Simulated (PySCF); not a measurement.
Broadened absorption spectrum of ZnBr2(NMe3)2

Species: ZnBr2(NMe3)2, C6H18Br2N2Zn (singlet state).
Bonds: Zn1–Br2, Zn1–Br3, Zn1–N4, Zn1–N17, N4–C5, N4–C6, N4–C7, N17–C18, N17–C19, N17–C20. Hydrogens: H8, H9, H10 on C5; H11, H12, H13 on C6; H14, H15, H16 on C7; H21, H22, H23 on C18; H24, H25, H26 on C19; H27, H28, H29 on C20.

Theory: TDDFT CAM-B3LYP/def2-SVPD, vertical, gas phase, core orbitals frozen in the response (PySCF). Isolated species at its PBE0-D3(BJ)/def2-SVP geometry, gas phase. The CAM-B3LYP/def2-SVPD calculation is non-relativistic and has no spin–orbit coupling, an omission that weighs most on bromine.

Broadening: Gaussians 0.3 eV wide at half height, area fixed by f = 4.319×10⁻⁹ ∫ε dν̃. The width is an assumption, not a result. The curve ends short of the highest state used, and states not computed would add to its high-energy end.

(λ (nm), ε (L mol⁻¹ cm⁻¹)): (173.7, 1407), (175.1, 803), (176.5, 1285), (177.9, 2986), (179.3, 6234), (180.7, 11028), (182.1, 16608), (183.5, 21533), (184.9, 24346), (186.3, 24369), (187.7, 21983), (189.1, 18244), (190.5, 14214), (191.9, 10546), (193.3, 7475), (194.7, 5022), (196.1, 3156), (197.5, 1832), (198.9, 974), (200.3, 472), (201.7, 208), (203.1, 83), (204.5, 30), (205.9, 10)

**Question.** Locate the maxima and give the states behind the curve.

**Answer.** 186 nm (6.68 eV), ε about 25000, made up of S3 (48%) and S4 (46%) (ε in L mol⁻¹ cm⁻¹; maxima over ε = 5, shares over 10%). At its high-energy end, 7.14 eV, the curve is still rising (ε about 1500, from S7 and S10). The states used: S1 6.47 eV (f 0.058); S2 6.56 eV (f 0.0000); S3 6.65 eV (f 0.137); S4 6.74 eV (f 0.141); S5 7.30 eV (f 0.0003); S6 7.33 eV (f 0.0022); S7 7.41 eV (f 0.033); S8 7.41 eV (f 0.0070); S9 7.42 eV (f 0.0010); S10 7.45 eV (f 0.188); S11 7.58 eV (f 0.0033); S12 7.67 eV (f 0.175); S13 7.69 eV (f 0.0000); S14 7.71 eV (f 0.0000); S15 7.74 eV (f 0.0038).

**Question.** On this curve, what absorbance would a 10⁻⁴ mol/L sample give at 193 nm over a 1 cm path?

**Answer.** 193 nm is 6.424 eV, where ε is about 8100 L mol⁻¹ cm⁻¹, so A = ε c l ≈ 0.81 (Beer–Lambert, with the gas-phase spectrum and the assumed width).

**Question.** Coming from long wavelengths, where does ε first pass 100 L mol⁻¹ cm⁻¹?

**Answer.** At about 203 nm (6.11 eV), 0.36 eV below S1.

**Question.** What would ε be at 6.68 eV, the highest of these maxima, with half the width (0.15 eV)?

**Answer.** About 38500 L mol⁻¹ cm⁻¹ against 24700, a factor of about 1.6; a lone state at its own centre would give exactly 2.

Hardware: Intel Xeon Platinum 8259CL at 2.50 GHz, 2 threads, no GPU (shared host). Cost: 7.4 min wall, 15 min CPU (with the writing of density and orbital grids), 4.3 GiB resident at most.
